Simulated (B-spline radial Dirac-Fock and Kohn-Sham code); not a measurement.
Method: relativistic Hartree-Fock (Dirac-Fock) wave functions, averaged over the configuration. Computed with a radial atomic solver.

**Question.** This computed X-ray form factor belongs to an atom or ion in its tabulated ground configuration. Which?

| sin θ/λ (Å⁻¹) | f₀ |
| --- | --- |
| 0.05 | 75.813 |
| 0.1 | 75.256 |
| 0.15 | 74.347 |
| 0.25 | 71.577 |
| 0.35 | 67.795 |
| 0.4 | 65.637 |
| 1.4 | 30.499 |
| 3.5 | 12.097 |
| 4 | 10.601 |

**Answer.** No²⁶⁺, with 76 electrons in [Xe] 4f14 5d8. f₀ tends to the number of electrons as s goes to zero, which the first rows give only roughly, and the rate of fall reflects the nuclear charge, 102.

**Question.** This computed X-ray form factor belongs to an atom or ion in its tabulated ground configuration. Which?

```csv
sin θ/λ (Å⁻¹),f₀
0.05,24.986
0.15,24.875
0.4,24.128
0.8,21.757
0.9,20.997
1.8,13.460
2,12.002
2.5,9.107
5,4.370
```

**Answer.** Tm⁴⁴⁺, with 25 electrons in [Ar] 3d7. f₀ tends to the number of electrons as s goes to zero, which the first rows give only roughly, and the rate of fall reflects the nuclear charge, 69.

**Question.** This computed X-ray form factor belongs to an atom or ion in its tabulated ground configuration. Which?

```csv
sin θ/λ (Å⁻¹),f₀
0.05,10.998
0.1,10.991
0.2,10.965
0.25,10.946
0.4,10.863
0.6,10.696
1,10.203
1.4,9.557
3,6.673
```

**Answer.** Tb⁵⁴⁺, with 11 electrons in [Ne] 3s1. f₀ tends to the number of electrons as s goes to zero, which the first rows give only roughly, and the rate of fall reflects the nuclear charge, 65.

**Question.** This computed X-ray form factor belongs to an atom or ion in its tabulated ground configuration. Which?

```
sin θ/λ (Å⁻¹)      f₀
         0.15  26.811
         0.25  26.479
          0.3  26.254
          0.4  25.693
         0.45  25.360
          0.6  24.179
          1.4  15.698
            5   3.710
            6   2.835
```

**Answer.** Sm³⁵⁺, with 27 electrons in [Ar] 3d9. f₀ tends to the number of electrons as s goes to zero, which the first rows give only roughly, and the rate of fall reflects the nuclear charge, 62.
